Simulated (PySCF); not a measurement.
## Peak assignment

Geometry:
```
atom   x (Å)   y (Å)   z (Å)
  C1   1.995   1.423   0.170
  O2   1.052   0.415  -0.039
 Si3   1.280  -1.036  -0.732
  O4  -0.188  -1.693  -0.677
 Si5  -1.747  -1.439  -0.268
 Si6  -1.887   0.636   0.726
 Cl7  -3.824   0.953   1.295
  H8   2.363   1.811  -0.783
  H9   1.510   2.226   0.725
 H10   2.846   1.049   0.743
 H11   1.666  -0.910  -2.134
 H12   2.170  -1.879   0.058
 H13  -2.057  -2.590   0.591
 H14  -2.471  -1.590  -1.538
 H15  -1.129   0.831   1.970
 H16  -1.586   1.801  -0.118
```

[PySCF 2.14.0 with density-fitted response routines: shieldings: GIAO PBE0/pcSseg-1; GFN2-xTB structure; relativity neglected; single conformer; one averaged value for each set of equivalent atoms; no solvent]

Shifts are taken against calculated references (same method and geometry level): TMS for ¹H.

Assign these signals to the numbered atoms. ¹H NMR (500 MHz, computed): δ 5.56 (t, 2H), 5.37 (t, 2H), 4.85 (s, 2H), 3.76 (s, 3H).

Results:


5.56 → H13/H14, hydrogen on a silicon bonded to O, Si
5.37 → H15/H16, hydrogen on a silicon bonded to Cl, Si
4.85 → H11/H12, hydrogen on a silicon bonded to 2 O
3.76 → H8/H9/H10, hydrogen on a methyl carbon bonded to O: its carbon carries O, which withdraws density

No couplings were computed; multiplicities are counted from neighbouring protons, with m where these are inequivalent, close in shift, in a saturated or five-membered ring or joined by F or P, and br s for small geminal =CH2 splittings.

Cost: the PBE0/pcSseg-1 NMR shielding run behind this (16 atoms in its input) took 45 s of wall time on one thread of Intel Xeon Platinum 8259CL, with a peak memory of 0.85 GiB. The host was shared with other jobs, which can slow a run.
